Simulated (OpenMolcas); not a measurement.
**Pa4+: ligand-field states by method**

Pa4+ with 6 ligands (fluoride) in tetragonal octahedral coordination (D4h) at 2.3 Å, the axial distance 2.369 Å. A charge of +0.333 e stands 2.4 Å behind each ligand. Ligand basis ANO-RCC-VDZP.
```
Pa    0.0000    0.0000    0.0000
F     2.3000    0.0000    0.0000
F     0.0000    2.3000    0.0000
F    -2.3000    0.0000    0.0000
F     0.0000   -2.3000    0.0000
F     0.0000    0.0000    2.3690
F     0.0000    0.0000   -2.3690
```

```json
{
 "Program": "OpenMolcas",
 "Basis": "ANO-RCC-VDZP [8s7p5d3f1g]",
 "Scalar Hamiltonian": "DKH2, point nucleus",
 "Active space": "1 electron in 7 orbitals (5f)",
 "State averaging": "2S+1 = 2 odd, 7 roots",
 "Spin-orbit coupling": "state interaction with AMFI integrals over the reference wave functions"
}
```

I. CASSCF
II. SS-CASPT2, IPEA 0.25 Eh, imaginary shift 0.1 Eh (closed shells correlated: 6s 6p and the ligand valence shells)

Spin-free states (labels of D4, the rotations of D4h) in cm-1, each column counted from its own energy of the first state listed:

```tsv
State	Degeneracy	I	II
2B1	1	0	0
2E	2	1775	1630
2B2	1	1947	2110
2A2	1	4737	5110
2E	2	5349	5460
```

From I to II, I's first state of the same spin (2E) moves from 1775 to 1630 cm-1, by about -140 cm-1.

With spin-orbit coupling the lowest J multiplet is 2747 (I), 2849 (II) cm-1 wide, a factor of 1.04 from I to II.

χT at 300 K: I 0.22, II 0.22 cm3 K/mol.

Over all roots computed the reference weight is 0.71 in II; a low but even weight reflects the number of correlated electrons. Splittings of an f shell from a small cluster at a set distance can be off by tens of per cent, mostly too small (holds for II). The distance lies 4 % over the 2.21 Å that this model takes as the normal distance (a Shannon-type radius plus a fixed donor radius); by an R⁻⁵ law this alone changes a d-shell field by about -18 %. No measured value stands beside these numbers; the geometry is a model, was not optimised and need not be the one that this ion takes.

Timing: of two timed runs behind this (inputs of 7 atoms), the shorter took 16 s of wall time and the longer 27 s, on one thread of Arm Neoverse V2. Launch command: `OMP_NUM_THREADS=1 MOLCAS_MEM=2457 MOLCAS_PROJECT=a pymolcas a.inp > a.log`. The hosts were shared with other jobs.
